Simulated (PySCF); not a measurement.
Species: GeH2Me(OSiMe3), C₄H₁₄GeOSi.
InChI=1S/C4H14GeOSi/c1-5-6-7(2,3)4/h5H2,1-4H3

The closed-shell ground state was solved at several levels (PySCF, density fitting, gas phase). Geometry: PBE0-D3(BJ)/def2-SVP, one conformer, isolated molecule. The calculation is non-relativistic and has no spin–orbit coupling, an omission that weighs most on germanium.

| level | basis functions | total energy (Eh) | HOMO (eV) | LUMO (eV) | gap (eV) | dipole (D) |
| --- | --- | --- | --- | --- | --- | --- |
| B3LYP/pcSseg-1 (pcSseg-2 on Ge) | 242 | -2602.7715 | -7.54 | 0.34 | 7.88 | 0.66 |
| PBE/pcSseg-1 (pcSseg-2 on Ge) | 242 | -2601.9067 | -6.34 | -0.24 | 6.10 | 0.58 |
| B3LYP/def2-SVPD | 277 | -2602.2400 | -7.55 | 0.14 | 7.69 | 0.63 |

**Question.** Estimate the row for PBE0/pcSseg-1 (pcSseg-2 on Ge), a basis of 242 functions; the other rows only guide the guess.

**Answer.** Total energy -2602.0173 Eh, HOMO -7.76 eV, LUMO 0.58 eV, gap 8.34 eV, dipole 0.66 D.

**Question.** Over all these levels, which gives the widest orbital gap and which the narrowest?

**Answer.** PBE0/pcSseg-1 (pcSseg-2 on Ge) (global hybrid, 25 % exact exchange) has the widest, 8.34 eV, and PBE/pcSseg-1 (pcSseg-2 on Ge) (GGA) the narrowest, 6.10 eV. The two share the basis. From the narrowest to the widest the HOMO moves by -1.42 eV and the LUMO by +0.82 eV.

**Question.** In the pcSseg-1 (pcSseg-2 on Ge) basis, how does the gap go with the fixed share of exact exchange?

**Answer.** PBE (0 %) 6.10 eV; B3LYP (20 %) 7.88 eV; PBE0 (25 %) 8.34 eV. Each rise in the share widens the gap here.

**Question.** How far do the dipole and the HOMO energy spread over the levels?

**Answer.** The dipole runs from 0.58 to 0.66 D (mean 0.63 D) and the HOMO from -7.76 to -6.34 eV.

Wall-clock times with 21 atoms in the input: B3LYP/pcSseg-1 Ge:pcSseg-2 NMR shielding, 28 s; PBE/pcSseg-1 Ge:pcSseg-2 NMR shielding, 36 s; PBE0/pcSseg-1 Ge:pcSseg-2 NMR shielding, 40 s; TDDFT B3LYP/def2-SVPD, 63 s. They ran on 2 threads of Intel Xeon at 2.6 GHz. This isn't a like-for-like benchmark. The hosts were shared with other jobs.
